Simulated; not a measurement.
Reaction (substitution at a C–C bond): `C=C(F)C#CC` + `[SiH3]S` → `C=C(F)S[SiH3]` + `C#CC`

Computed with an electronic-structure code on PBE0-D4/def2-TZVP structures; ΔE is electronic, products minus reactants. CCSD(T)/CBS is the MP2 limit (def2-TZVPP, def2-QZVPP) plus CCSD(T) − MP2 in def2-TZVPP, frozen cores. This one scheme is used for every species. Functionals use def2-TZVPP. Each species was taken in one conformer, which may not be the lowest.

| level | ΔE (eV) |
| --- | --- |
| ωB97M-V | 0.31 |
| MP2/def2-QZVPP | 0.34 |

Problem. What does CCSD(T)/CBS give? (An estimate is asked.)

Solution. Computed: +0.32 eV. The listed levels differ from it by -0.01, 0.02 eV.

Largest T1 diagnostic among the species: 0.013.

In def2-TZVPP, CCSD(T) changes the Hartree–Fock value by −0.07 eV (the triples alone add −0.01 eV) and MP2 changes it by −0.07 eV. The D4 term adds −0.06 eV with B3LYP and −0.03 eV with PBE0; it sums over pairs of atoms, weighted by their polarisabilities, and B3LYP, whose exchange is more repulsive, gets the larger term.

B3LYP here is the variant with VWN-RPA as its local correlation; programs differ in this.

CCSD(T)/CBS has its own doubt, a few kJ/mol and more with outer-core shells, so smaller differences from it don't rank the levels.

Wall times of runs on species here (6 to 11 atoms): PBE0-D4/def2-TZVPP single point (4 runs), 0.75 to 3.1 s each; CCSD(T)/def2-TZVPP single point (4 runs), 7 s to 3.5 min each. They ran on 2 to 4 threads of Arm Neoverse V1 (where recorded). Some hosts were shared, and the program was a development build.
